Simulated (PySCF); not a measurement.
Record of a relaxation.

Species: RuCp(CO)2Cl, C7H5ClO2Ru (singlet state).
Bonds: Ru1–C2, Ru1–C3, Ru1–C4, Ru1–C5, Ru1–C6, Ru1–C12, Ru1–C14, Ru1–Cl16, C2–C3, C2–C6, C3–C4, C4–C5, C5–C6, C12–O13, C14–O15. Hydrogens: H7 on C2; H8 on C3; H9 on C4; H10 on C5; H11 on C6.

Method: PBE0-D3(BJ)/def2-SVP geometry optimisation, gas phase, def2 core potentials past Kr (PySCF); density fitting, grid level 1; the optimiser is geomeTRIC in internal coordinates, started from a GFN2-xTB structure with every atom displaced at random (about 0.03 Å). 6 of its 20 geometries are shown. The frame can shift and turn from step to step; on so coarse a grid that alone can change the energy by a few meV, and forces under 0.02 eV/Å are noise.

Step 0: E = -26511.8118 eV, largest atomic force 8.667 eV/Å
```
atom  x, y, z in Å  |  force x, y, z in eV/Å
Ru1     0.039   -0.132   -0.794   -2.023   3.151   1.113
C2     -1.287    0.070    1.057    1.151   0.070   0.317
C3     -0.306    1.065    1.089    4.987   0.099   0.210
C4      1.108    0.411    1.116   -8.304  -2.225  -1.097
C5      0.751   -1.020    1.058    1.651   1.072   1.252
C6     -0.654   -1.172    1.072   -0.034  -1.776   0.522
H7     -2.298    0.257    1.211   -2.131   0.196  -0.147
H8     -0.351    2.150    1.248   -0.569  -0.206  -0.405
H9      1.965    0.889    1.349    3.321   1.627   0.413
H10     1.487   -1.781    1.287   -0.028  -0.451  -0.355
H11    -1.177   -2.147    1.180    0.383   0.644  -0.496
C12     1.478   -0.101   -1.894   -5.607  -0.573   4.276
O13     2.330   -0.059   -2.568    6.804   0.337  -5.235
C14    -0.833    1.239   -1.878    2.660  -4.233   2.627
O15    -1.246    2.067   -2.486   -1.872   3.258  -2.248
Cl16   -1.040   -1.770   -1.980   -0.389  -0.989  -0.749
```

Step 4: E = -26513.2543 eV, largest atomic force 0.380 eV/Å
```
atom  x, y, z in Å  |  force x, y, z in eV/Å
Ru1    -0.029   -0.074   -0.732    0.002  -0.026  -0.108
C2     -1.251    0.104    1.134    0.053  -0.019   0.098
C3     -0.212    1.099    1.116   -0.042  -0.056   0.008
C4      1.043    0.426    1.125    0.028   0.070   0.060
C5      0.790   -0.989    1.166   -0.037  -0.012   0.023
C6     -0.616   -1.169    1.168   -0.024   0.062  -0.030
H7     -2.324    0.281    1.143   -0.002   0.032  -0.008
H8     -0.361    2.178    1.115    0.017   0.006   0.009
H9      2.023    0.903    1.148   -0.034  -0.016  -0.020
H10     1.535   -1.781    1.215    0.023   0.010  -0.060
H11    -1.131   -2.127    1.116    0.010  -0.001  -0.001
C12     1.448   -0.118   -1.877    0.310  -0.004  -0.218
O13     2.375   -0.119   -2.551   -0.303  -0.030   0.226
C14    -0.865    1.185   -1.822   -0.157   0.177  -0.090
O15    -1.399    1.995   -2.430    0.130  -0.184   0.103
Cl16   -1.061   -1.828   -1.966    0.025  -0.007   0.009
```

Step 8: E = -26513.2603 eV, largest atomic force 0.123 eV/Å
```
atom  x, y, z in Å  |  force x, y, z in eV/Å
Ru1    -0.071   -0.081   -0.725   -0.022   0.051   0.059
C2     -1.202    0.152    1.210   -0.022   0.030  -0.059
C3     -0.170    1.145    1.112    0.028   0.004   0.002
C4      1.086    0.477    1.073    0.019  -0.003  -0.039
C5      0.839   -0.937    1.144    0.000  -0.015  -0.028
C6     -0.568   -1.119    1.223    0.045  -0.019   0.020
H7     -2.273    0.338    1.262    0.012  -0.019   0.013
H8     -0.314    2.225    1.101   -0.017  -0.001  -0.008
H9      2.063    0.956    1.023   -0.015  -0.009   0.008
H10     1.590   -1.723    1.129   -0.009  -0.013   0.039
H11    -1.078   -2.081    1.208   -0.009   0.005   0.008
C12     1.366   -0.202   -1.909   -0.099  -0.007   0.067
O13     2.275   -0.290   -2.595    0.096   0.008  -0.077
C14    -0.958    1.120   -1.845    0.030  -0.033   0.007
O15    -1.510    1.884   -2.492   -0.029   0.013  -0.014
Cl16   -1.108   -1.898   -1.853   -0.007   0.007   0.000
```

Step 11: E = -26513.2616 eV, largest atomic force 0.073 eV/Å
```
atom  x, y, z in Å  |  force x, y, z in eV/Å
Ru1    -0.086   -0.090   -0.721    0.049  -0.052  -0.016
C2     -1.176    0.169    1.228    0.010  -0.005   0.009
C3     -0.145    1.162    1.094    0.003   0.008   0.011
C4      1.109    0.492    1.039   -0.011   0.010   0.012
C5      0.865   -0.921    1.143   -0.010   0.004  -0.006
C6     -0.539   -1.101    1.255   -0.012   0.011   0.007
H7     -2.245    0.351    1.305   -0.004   0.004   0.002
H8     -0.293    2.240    1.069   -0.002   0.000  -0.006
H9      2.085    0.971    0.967    0.011   0.001  -0.007
H10     1.614   -1.710    1.141    0.001   0.002   0.001
H11    -1.051   -2.062    1.273    0.002   0.000  -0.003
C12     1.327   -0.220   -1.934    0.051   0.017  -0.043
O13     2.223   -0.303   -2.639   -0.057   0.004   0.038
C14    -1.001    1.084   -1.846   -0.036   0.007   0.004
O15    -1.578    1.823   -2.501    0.010  -0.015   0.009
Cl16   -1.144   -1.921   -1.805   -0.002   0.005  -0.009
```

Step 15: E = -26513.2635 eV, largest atomic force 0.127 eV/Å
```
atom  x, y, z in Å  |  force x, y, z in eV/Å
Ru1    -0.105   -0.111   -0.713   -0.017   0.052   0.021
C2     -1.125    0.157    1.275    0.001  -0.002   0.007
C3     -0.125    1.171    1.084   -0.016   0.002  -0.025
C4      1.142    0.530    0.991    0.013  -0.015  -0.008
C5      0.936   -0.886    1.126    0.000  -0.005   0.018
C6     -0.457   -1.097    1.297    0.000  -0.008  -0.011
H7     -2.195    0.317    1.391    0.009  -0.005  -0.005
H8     -0.304    2.244    1.039    0.014   0.002   0.009
H9      2.103    1.028    0.869   -0.010  -0.001   0.001
H10     1.705   -1.656    1.115    0.000  -0.003  -0.012
H11    -0.947   -2.069    1.352    0.006  -0.005   0.004
C12     1.252   -0.185   -1.992   -0.098   0.012   0.080
O13     2.106   -0.224   -2.749    0.091  -0.003  -0.081
C14    -1.118    1.009   -1.807    0.023  -0.042   0.006
O15    -1.753    1.708   -2.450   -0.028   0.033  -0.014
Cl16   -1.152   -1.970   -1.761    0.012  -0.014   0.011
```

Step 19: E = -26513.2645 eV, largest atomic force 0.029 eV/Å
```
atom  x, y, z in Å  |  force x, y, z in eV/Å
Ru1    -0.126   -0.110   -0.708   -0.007  -0.011  -0.016
C2     -1.092    0.143    1.307    0.001   0.000   0.002
C3     -0.113    1.172    1.085    0.008  -0.004   0.005
C4      1.160    0.548    0.957   -0.005  -0.003   0.003
C5      0.978   -0.870    1.100    0.005   0.001  -0.005
C6     -0.407   -1.101    1.311   -0.001  -0.002   0.001
H7     -2.161    0.287    1.453   -0.002   0.000   0.002
H8     -0.304    2.243    1.049   -0.004  -0.001   0.001
H9      2.109    1.060    0.807    0.004   0.001   0.000
H10     1.756   -1.630    1.060    0.000   0.000   0.001
H11    -0.879   -2.080    1.381   -0.002   0.001  -0.001
C12     1.199   -0.160   -2.020    0.021   0.003  -0.017
O13     2.038   -0.186   -2.797   -0.021   0.006   0.019
C14    -1.189    0.982   -1.782   -0.003   0.008   0.003
O15    -1.853    1.666   -2.413    0.003  -0.001   0.004
Cl16   -1.152   -1.999   -1.723    0.000   0.002  -0.002
```

**Question.** Summarise the path.

**Answer.** The energy falls by 33.50 kcal/mol from step 0 to step 19; nine tenths of that is first reached at step 2. It never rises by more than 0.2 meV. The largest force goes from 8.667 to 0.029 eV/Å. Among the bonds C3–C4 changes most, from 1.559 to 1.423 Å; the atoms move by 0.111 Å rms after alignment.

**Question.** Follow the three bonds and two angles with the largest change from start to end.

**Answer.** 
| step | E above end (kcal/mol) | largest force (eV/Å) | C3–C4 (Å) | Ru1–C14 (Å) | Ru1–Cl16 (Å) | Ru1–C4–H9 (°) | Ru1–C2–H7 (°) |
| --- | --- | --- | --- | --- | --- | --- | --- |
| 0 | 33.50 | 8.667 | 1.559 | 1.953 | 2.292 | 135.5 | 134.4 |
| 1 | 5.07 | 1.630 | 1.441 | 1.878 | 2.380 | 131.2 | 131.3 |
| 2 | 1.95 | 0.559 | 1.413 | 1.858 | 2.387 | 128.1 | 128.3 |
| 3 | 0.55 | 0.724 | 1.422 | 1.861 | 2.384 | 125.0 | 125.1 |
| 4 | 0.24 | 0.380 | 1.425 | 1.863 | 2.380 | 123.7 | 124.0 |
| 5 | 0.13 | 0.062 | 1.424 | 1.864 | 2.377 | 123.1 | 123.5 |
| 6 | 0.11 | 0.148 | 1.423 | 1.865 | 2.377 | 122.9 | 123.4 |
| 7 | 0.09 | 0.204 | 1.423 | 1.866 | 2.377 | 122.8 | 123.4 |
| 8 | 0.10 | 0.123 | 1.423 | 1.867 | 2.377 | 122.9 | 123.5 |
| 9 | 0.09 | 0.046 | 1.423 | 1.867 | 2.376 | 123.2 | 123.7 |
| 10 | 0.08 | 0.065 | 1.423 | 1.866 | 2.376 | 123.2 | 123.8 |
| 11 | 0.07 | 0.073 | 1.423 | 1.866 | 2.376 | 123.3 | 123.9 |
| 12 | 0.06 | 0.078 | 1.423 | 1.865 | 2.376 | 123.3 | 123.9 |
| 13 | 0.05 | 0.059 | 1.423 | 1.865 | 2.376 | 123.3 | 124.0 |
| 14 | 0.04 | 0.101 | 1.423 | 1.865 | 2.376 | 123.2 | 124.0 |
| 15 | 0.02 | 0.127 | 1.423 | 1.864 | 2.377 | 123.0 | 123.9 |
| 16 | 0.02 | 0.088 | 1.423 | 1.864 | 2.377 | 122.9 | 123.8 |
| 17 | 0.01 | 0.086 | 1.423 | 1.865 | 2.377 | 122.8 | 123.7 |
| 18 | 0.00 | 0.040 | 1.423 | 1.865 | 2.377 | 122.9 | 123.8 |
| 19 | 0.00 | 0.029 | 1.423 | 1.865 | 2.377 | 123.0 | 123.8 |

The cost below is that of the whole optimisation. Time: 5.7 min of wall time; peak memory 0.98 GiB. Hardware: an AMD EPYC 9B45 with one thread, shared host with 96 logical CPUs at a one-minute load of 25.
